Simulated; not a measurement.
Reactions of B₂BrH₃ (`BBBr`).

Computed with an electronic-structure code on PBE0-D4/def2-TZVP structures; ΔE is electronic, products minus reactants. CBS: MP2 limit from def2 TZ/QZ plus the TZ coupled-cluster correction, frozen cores. This one scheme is used for every species. DFT in def2-TZVPP. Elements past krypton have def2 core potentials. For Br, Ge, Sn outer-core shells are correlated without core-valence functions, which leaves a few kJ/mol of doubt a bond. Scalar relativity is left out up to krypton. One conformer a species, not always the lowest.

```csv
reaction,B2PLYP (kJ/mol)
`BBBr` + `F[CH]([GeH3])Br` → `BrBBr` + `B[CH](F)[GeH3]`,-157
`BBBr` + `CO[SiH](C)F` → `BBO[SiH](C)F` + `CBr`,-70
`BBBr` + `C#[C][SnH2][F]` → `[BH2][SnH2][C]#C` + `FBBr`,-82
`BBBr` + `C=CC(F)F` → `BBC(F)C=C` + `FBr`,285
`BBBr` + `FC=C=S` → `S=C=CBBr` + `BF`,-354
`BBBr` + `C[SiH3]` → `C[SiH2]BBr` + BH₃,20
`BBBr` + `COB(Cl)OC` → `BB(Cl)OC` + `COBBr`,-7
`BBBr` + `N=CF` → `BN=CF` + `BBr`,-125
`BBBr` + `CC(=N)O` → `BB` + `N=C(O)CBr`,151
`BBBr` + `FC1C[SiH2]1` → `BC1C[SiH2]1` + `FBBr`,-314
```

Problem. Give the CCSD(T)/CBS values in the same order. (An estimate is asked.)

Solution. Computed: -158, -68, -81, 289, -347, 14, -4, -116, 151, -318 kJ/mol.

Largest T1 diagnostic: 0.016, for `FC=C=S`.

Wall-clock times of runs on species here (2 to 13 atoms): PBE0-D4/def2-TZVPP single point (30 runs), 0.3 to 4.8 s each; CCSD(T)/def2-TZVPP single point (30 runs), 0.8 s to 18 min each. They ran on 2 to 4 threads of various AMD EPYC, Arm Neoverse and Intel Xeon processors (where recorded). Some hosts were shared with other jobs. The program was a development build.
